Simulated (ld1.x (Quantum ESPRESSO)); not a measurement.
**holmium: excitation energies, all-electron against TM**

holmium, norm-conserving Troullier–Martins (Kleinman–Bylander form), made with ld1.x (Quantum ESPRESSO) 7.5 (PBE, scalar-relativistic). Core [Kr] 4d10 4f10, reference 5s2 5p6 5d1 6s2 6p0. Waves: 5s (bound): rc 1.40 bohr; 5d (bound): rc 2.90 bohr; 5p (bound): rc 1.65 bohr. Local part: the p channel. Core correction: Bessel-smoothed model core inside 1.35 bohr.

Occupied shells without a wave of their own: 6s. They enter only through the test configuration that unscreens the potential, and ld1.x also counts them in the model core charge.

Energies are relative to the spin-unpolarised reference configuration 5s2 5p6 5d1 6s2 6p0; without spin polarisation the order of configurations can differ from experiment. Not all tests gave a result: 1 of 7 tests not solved or not reliable. Left out of the table: 5s2 5p6 5d1 6s1 6p1 (solver errors, printed error -15.4 eV).

ld1.x takes every shell without a wave as core, so the model core holds the 6s electrons as well and exchange and correlation see them twice. This cancels in the reference configuration, but the file is broken for other ones, and its errors say nothing about a proper core correction.

```
valence configuration  charge  ΔE all-electron (eV)  error AE − PS (meV)
  5s2 5p6 5d1 6s1 6p0      +1                 6.941                 -943
  5s2 5p6 5d1 6s0 6p0      +2                19.538                -2759
  5s2 5p6 5d0 6s0 6p0      +3                39.477                -4141
5s2 5p6 5d1 6s1.5 6p0    +0.5                 2.804                 -380
  5s1 5p6 5d1 6s2 6p0      +1                60.189                  -77
  5s2 5p6 5d2 6s0 6p0      +1                 8.632                -1693
```

Levels in the configuration 5s2 5p6 5d1 6s0 6p0:

```json
{"level": "5s", "all-electron (eV)": "-68.612", "pseudo (eV)": "-70.434"}
{"level": "5p", "all-electron (eV)": "-43.285", "pseudo (eV)": "-44.903"}
{"level": "5d", "all-electron (eV)": "-15.164", "pseudo (eV)": "-16.393"}
```

These tests converged, but a pseudo level misses the all-electron one widely, so the file describes the atom poorly there or has found another state: 5s2 5p6 5d1 6s1 6p0: empty 6p by 4.1 eV; 5s2 5p6 5d1 6s0 6p0: empty 6p by 5.3 eV; 5s2 5p6 5d0 6s0 6p0: empty 6p by 7.5 eV; 5s2 5p6 5d1 6s1.5 6p0: empty 6p by 2.4 eV; 5s2 5p6 5d2 6s0 6p0: empty 6p by 3.7 eV.

The potential misses its own reference levels by up to 0.6 eV.

Run time: the run behind this needed 2.3 s of wall time on one thread (processor not recorded).
